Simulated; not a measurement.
Reactions of C₃H₇FO, SMILES `COCCF`.

Isolated molecules relaxed with PBE0-D4/def2-TZVP; ΔE leaves out vibrations. CCSD(T)/CBS is the MP2 limit (def2-TZVPP, def2-QZVPP) plus CCSD(T) − MP2 in def2-TZVPP, frozen cores. This one scheme is used for every species. Functionals use def2-TZVPP. Each species was taken in one conformer, which may not be the lowest.

| reaction | B2PLYP (kJ/mol) | PBE-D4 (kJ/mol) | PBE0-D4 (kJ/mol) |
| --- | --- | --- | --- |
| `COCCF` + `O=CO` → `COCCOC=O` + H–F | -2 | -5 | -7 |
| `COCCF` + `OC(F)F` → `FCOC(F)F` + dimethyl ether | 31 | 33 | 33 |
| `COCCF` + `OC(F)(F)F` → `FCCOC(F)(F)F` + CH₃OH | 13 | 15 | 14 |
| `COCCF` + `C[SiH2]F` → `C[SiH](F)CF` + dimethyl ether | -7 | -10 | -8 |
| `COCCF` + CH₃OH → `COCCOC` + H–F | -8 | -10 | -12 |
| `COCCF` + CH₃NH₂ → `CNCOC` + fluoromethane | 8 | 6 | 7 |

(1) Give the CCSD(T)/CBS values in the same order. (Best estimate.)

Largest T1 diagnostic: 0.016, for `O=CO`.

## Answers

(1) The calculation gave: -15, 35, 10, -6, -17, 9 kJ/mol.

Wall times of runs on species here: CCSD(T)/def2-QZVPP single point (4 runs), 0.75 s to 8 min each. They ran on 2 threads of AMD EPYC (where recorded). Some shared hosts; development build.
